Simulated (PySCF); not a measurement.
Orbital energies and ionisation energy

Compound: C5H16BN.
SMILES with atom numbers: `[BH3-:1][N+:2]([CH3:3])([CH3:4])[CH2:5][CH2:6][CH3:7]` (hydrogens: H8, H9, H10 on B1; H11, H12, H13 on C3; H14, H15, H16 on C4; H17, H18 on C5; H19, H20 on C6; H21, H22, H23 on C7)

Cartesian coordinates in Å at the PBE0-D3(BJ)/def2-SVP level; atoms count from 1:
```xyz
23
C5H16BN angstrom
B     -1.8364    0.8848   -1.3170
N     -0.9474    0.2907   -0.0707
C     -1.4383   -1.0608    0.2447
C     -1.1335    1.1733    1.0927
C      0.4734    0.2614   -0.5061
C      1.4968   -0.2350    0.5023
C      2.8973   -0.2111   -0.0927
H     -1.6491    0.1203   -2.2570
H     -2.9989    0.8840   -0.9270
H     -1.4065    2.0135   -1.5282
H     -2.5142   -0.9992    0.4479
H     -0.9200   -1.4834    1.1187
H     -1.2875   -1.7050   -0.6301
H     -0.7299    2.1649    0.8537
H     -0.6362    0.7697    1.9875
H     -2.2093    1.2735    1.2811
H      0.4975   -0.3558   -1.4164
H      0.7120    1.2867   -0.8252
H      1.4767    0.3890    1.4106
H      1.2561   -1.2617    0.8234
H      3.6445   -0.5673    0.6311
H      2.9643   -0.8528   -0.9852
H      3.1859    0.8072   -0.3969
```

Level: B3LYP/def2-SVPD (PySCF). Frontier orbitals with their largest atomic shares (Löwdin; up to four atoms above 4 %):

| orbital | ε (eV) | main atoms |
| --- | --- | --- |
| HOMO−3 | -9.58 | C6 26 %, C7 14 %, C5 12 %, H19 11 % |
| HOMO−2 | -8.70 | N2 30 %, B1 20 %, C6 7 %, C5 6 % |
| HOMO−1 | -7.41 | ? |
| HOMO | -7.40 | ? |
| LUMO | 0.05 | C6 11 %, C7 11 %, C3 7 %, C4 7 % |
| LUMO+1 | 0.67 | C7 21 %, H23 10 %, H22 9 %, H21 9 % |
| LUMO+2 | 0.92 | H19 11 %, C3 10 %, C4 10 %, H13 10 % |

Problem. What vertical ionisation energy does ΔSCF give, and how far is −ε(HOMO) from it?

Solution. ΔSCF: 9.91 eV (956 kJ/mol; threshold wavelength 125 nm); ⟨S²⟩ of the doublet left behind is 0.755, against 0.75 for a pure doublet. −ε(HOMO) is 7.40 eV, 2.51 eV below it. For the exact functional −ε(HOMO) would equal the first vertical ionisation energy; B3LYP (global hybrid, 20 % exact exchange) falls short of its own ΔSCF value by 25 %. Holes in the HOMO−1 and HOMO−2 were tried too where these lie within 1.2 eV of the HOMO; the lowest converged state counts.

Problem. On which atoms does the HOMO lie?

Solution. HOMO: B1 40 %, H9 28 %, H10 10 %, H8 8 %; HOMO−1: B1 41 %, H8 23 %, H10 21 %. These 2 orbitals lie within 0.02 eV of one another. The HOMO−2 lies 1.30 eV lower.

Problem. What kinetic energy would electrons from this vertical process carry with He II light (40.814 eV)?

Solution. 40.81 − 9.91 = 30.90 eV.

Problem. Shift the occupied levels rigidly so that −ε(HOMO) equals the ΔSCF value. What binding energies result?

Solution. The shift is +2.51 eV: HOMO 9.91, HOMO−1 9.92, HOMO−2 11.21, HOMO−3 12.09 eV. A rigid shift is only a rough guide to the deeper ionisations.

One conformer (not necessarily the lowest) at the PBE0-D3(BJ)/def2-SVP geometry, without solvent, vibrations or thermal averaging.

The run behind these numbers computed excited states and ΔSCF ions as well. Time: 5.1 min. Hardware: an Arm Neoverse V2 with one thread, on a shared host.
